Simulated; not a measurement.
Results of a calculation; reference values are marked as such.
All-electron atom: Am XXXVIII in [Kr] 4d10 4f12. Level of theory: Dirac Kohn-Sham, relativistic LDA (MacDonald-Vosko exchange, VWN5 correlation), spin-unpolarised, spherical densities, finite nucleus; open shells fill j = l - 1/2 first; Fermi nuclear charge, rms radius 5.9048 fm (a radial shooting solver on a logarithmic mesh with Libxc functionals).

Normalised radial functions P(r) = r R(r) (large component), r in bohr:

r,4p3/2,5s1/2
0.0006843,0.0035,0.1522
0.0008839,0.0057,0.1790
0.001142,0.0091,0.2090
0.001487,0.0146,0.2425
0.001921,0.0231,0.2762
0.002481,0.0364,0.3090
0.003205,0.0568,0.3373
0.00414,0.0877,0.3554
0.005348,0.1335,0.3559
0.006963,0.2023,0.3275
0.008995,0.2953,0.2606
0.01162,0.4177,0.1458
0.01501,0.5661,-0.0188
0.01939,0.7231,-0.2185
0.02504,0.8484,-0.4123
0.03261,0.8711,-0.5292
0.04212,0.6993,-0.4696
0.05441,0.2705,-0.1807
0.07029,-0.3755,0.2813
0.0908,-1.0091,0.6822
0.1173,-1.2290,0.6778
0.1515,-0.6957,0.0944
0.1973,0.5318,-0.7557
0.2548,1.6837,-1.0212
0.3292,2.0423,-0.2502
0.4252,1.5228,1.0249
0.5493,0.7215,1.6724
0.7096,0.2040,1.2641
0.9239,0.0285,0.4900
1.193,0.0019,0.0965
1.542,0.0000,0.0082

4p3/2: eigenvalue -2288.5 eV, 2 radial nodes at r = 0.0610, 0.178 bohr, <r> = 0.330 bohr, 90 % of the charge inside 0.475 bohr. 5s1/2 (empty): eigenvalue -1391.2 eV, 4 radial nodes at r = 0.0146, 0.0605, 0.156, 0.347 bohr, <r> = 0.558 bohr, 90 % of the charge inside 0.777 bohr.

Timing: the calculation behind this took 0.12 s on one thread (processor not recorded).
